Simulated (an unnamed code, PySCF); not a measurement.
C5H6O2, SMILES O=CCC1=COC1. Atoms are numbered in the order given.

```xyz
13

O      2.7001     0.6534    -0.7634
C      1.9331    -0.1125    -0.2492
C      0.9588     0.2520     0.8517
C     -0.4356    -0.0210     0.4331
C     -1.4138    -0.9124     0.6765
O     -2.3558    -0.4419    -0.1985
C     -1.3907     0.5782    -0.5698
H      1.8640    -1.1828    -0.5805
H      1.1984    -0.3671     1.7335
H      1.1216     1.3093     1.1149
H     -1.6112    -1.7819     1.3086
H     -1.7829     1.5836    -0.3506
H     -1.1245     0.4928    -1.6351
```
Charge 0, spin multiplicity 1.

Coordinates come from a PBE0-D3(BJ)/def2-SVP optimisation. This is a generated structure with no PubChem entry under its InChIKey; it may be hypothetical. One conformer was computed; it need not be the lowest.

Two levels are set side by side: PBE-D3(BJ)/def2-SVP (unnamed code) and PBE0-D3(BJ)/def2-SVP (unnamed code). Each level has its own optimised geometry; the coordinates shown are those of the second. Frequencies come from the Hessian of PySCF at each geometry. Differences are taken from unrounded values.

| quantity | PBE0-D3(BJ) |
|---|---|
| mean bond length (Å) | 1.269 |
| bond O1–C2 (Å) | 1.200 |
| bond C2–C3 (Å) | 1.515 |
| bond C3–C4 (Å) | 1.481 |
| bond C4–C5 (Å) | 1.346 |
| bond C4–C7 (Å) | 1.509 |
| bond C5–O6 (Å) | 1.369 |
| bond O6–C7 (Å) | 1.452 |
| bond C2–H8 (Å) | 1.123 |
| bond C3–H9 (Å) | 1.104 |
| bond C3–H10 (Å) | 1.102 |
| bond C5–H11 (Å) | 1.093 |
| bond C7–H12 (Å) | 1.101 |
| bond C7–H13 (Å) | 1.101 |
| highest harmonic wavenumber (cm⁻¹) | 3242 |
| mean harmonic wavenumber (cm⁻¹) | 1346 |
| zero-point energy (kcal/mol) | 63.50 |

### Question
What does PBE-D3(BJ) give, and how far is it from PBE0-D3(BJ)? (The exact figures need the calculation; the answer reports its results.)

### Answer

| quantity | PBE-D3(BJ) | PBE-D3(BJ) minus PBE0-D3(BJ) |
|---|---|---|
| mean bond length (Å) | 1.280 | 0.011 |
| bond O1–C2 (Å) | 1.213 | 0.013 |
| bond C2–C3 (Å) | 1.527 | 0.013 |
| bond C3–C4 (Å) | 1.488 | 0.006 |
| bond C4–C5 (Å) | 1.360 | 0.014 |
| bond C4–C7 (Å) | 1.516 | 0.007 |
| bond C5–O6 (Å) | 1.384 | 0.015 |
| bond O6–C7 (Å) | 1.475 | 0.023 |
| bond C2–H8 (Å) | 1.134 | 0.012 |
| bond C3–H9 (Å) | 1.111 | 0.008 |
| bond C3–H10 (Å) | 1.110 | 0.008 |
| bond C5–H11 (Å) | 1.101 | 0.008 |
| bond C7–H12 (Å) | 1.110 | 0.009 |
| bond C7–H13 (Å) | 1.110 | 0.008 |
| highest harmonic wavenumber (cm⁻¹) | 3146 | -96 |
| mean harmonic wavenumber (cm⁻¹) | 1294 | -52 |
| zero-point energy (kcal/mol) | 61.04 | -2.46 |

Exact exchange shortens and stiffens bonds; PBE has none. Differences between two approximate levels are no errors against the true value.
